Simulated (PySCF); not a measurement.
## Removing the step error of a finite difference

System: H$_{2}$F$_{2}$OSSi (SMILES O[Si](F)(F)S), singlet, geometry from GFN2-xTB, atoms displaced at random by about 0.08 Å a coordinate. Level: HF/STO-3G, gradient (PySCF). Sums are taken with unrounded values, so a last digit can differ.

Central differences of the energy along y of atom 3 gave a gradient component of 0.017152 Eh/bohr at step 0.05 and 0.017176 Eh/bohr at step 0.2 (atomic units).

**Question.** Extrapolate to zero step.

**Answer.** The leading error of a symmetric difference goes as h², so A(h) = A0 + c h². Then c = (0.017176 - (0.017152))/(0.2² - 0.05²) = 0.000651 (atomic units) and A0 = 0.017152 - c × 0.05² = 0.017150 Eh/bohr. The analytic value from the same program and level is 0.017151 Eh/bohr: the smaller step missed it by 0.000001, the extrapolation by -0.000001. Both misses are so small that orders beyond h² and the SCF convergence, also that of the analytic gradient, can matter, so they don't show which of the two values is better.
